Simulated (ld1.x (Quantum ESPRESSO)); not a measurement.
## PBE PAW dataset for Bi, scalar-relativistic all-electron reference.

ld1.x (Quantum ESPRESSO) 7.5 was run on this input:

```
&input
   title='Bi', zed=83., rel=1, dft='PBE', iswitch=3,
   config='[Xe] 4f14 5d10 6s1.5 6p3.5',
   nld=3, rlderiv=2.85, eminld=-4.0, emaxld=5.0, deld=0.02
 /
 &inputp
   pseudotype=3, lpaw=.true., tm=.true., lloc=-1, rcloc=2.15,
   nlcc=.false.,
   which_augfun='PSQ', rmatch_augfun_nc=.true.,
   file_pseudopw='Bi.UPF', file_wfcaegen='ae.wfc', file_wfcncgen='nc.wfc', file_beta='beta', file_chi='chi', file_wfcusgen='us.wfc'
 /
6
6S  1  0   1.50   0.00  1.45  1.75  0.0
6S  1  0   0.00  -0.30  1.45  1.75  0.0
6P  2  1   3.50   0.00  2.15  2.60  0.0
6P  2  1   0.00   0.45  2.15  2.60  0.0
5D  3  2  10.00   0.00  1.55  2.00  0.0
5D  3  2   0.00  -0.45  1.55  2.00  0.0
 &test
   configts(1)='5d10 6s1.5 6p3.5'
 /
```

Command:

```bash
ld1.x < Bi.in > Bi.out
```

Resulting log (shortened: banner, matrices, multipoles, cross overlaps and the repeated all-electron block are left out):

```
[... start of the log left out ...]
       r > 0.86 : true rho core
       r < 0.86 : rho core = a sin(br)/r    a=  31.57  b=   2.87

      Integrated core pseudo-charge :  14.89
      Wfc-us  6S rcutus= 1.744  Estimated cut-off energy=    14.11 Ry
      Wfc-us  6S rcutus= 1.744  Estimated cut-off energy=    15.07 Ry
      Wfc-us  6P rcutus= 2.602  Estimated cut-off energy=    11.21 Ry
      Wfc-us  6P rcutus= 2.602  Estimated cut-off energy=    12.92 Ry
      Wfc-us  5D rcutus= 1.976  Estimated cut-off energy=    31.06 Ry
      Wfc-us  5D rcutus= 1.976  Estimated cut-off energy=    52.21 Ry

     Required augmentation: PSQ   radius:    2.600000

     Q pseudized with Bessel functions
     Expected ecutrho=     173.6870 due to l1=  2   l2=  2

     Estimated PAW energy = -905.720978 Ryd

     ------------------- End of pseudopotential generation -------------------

     Computing logarithmic derivative in   2.85745

       Warning: n=1, l=0 expected 0 nodes, found 1
       Setting wfc to zero for this iteration
       (This warning will only be printed once per wavefunction)

       Zero norm: self consistency problem; state:  2 (l=  0, j=0.0)

 %%%%%%%%%%%%%%%%%%%%%%%%%%%%%%%%%%%%%%%%%%%%%%%%%%%%%%%%%%%%%%%%%%%%%%%%%%%%%%
     Error in routine new_paw_hamiltonian (1):
     negative rho
 %%%%%%%%%%%%%%%%%%%%%%%%%%%%%%%%%%%%%%%%%%%%%%%%%%%%%%%%%%%%%%%%%%%%%%%%%%%%%%

     stopping ...
```

The run stopped because the pseudo-density turned negative during the self-consistent test, most likely because a state had been found with a wrong node count and its wave set to zero before.

The run took about 0.58 s on one core of a shared server CPU.
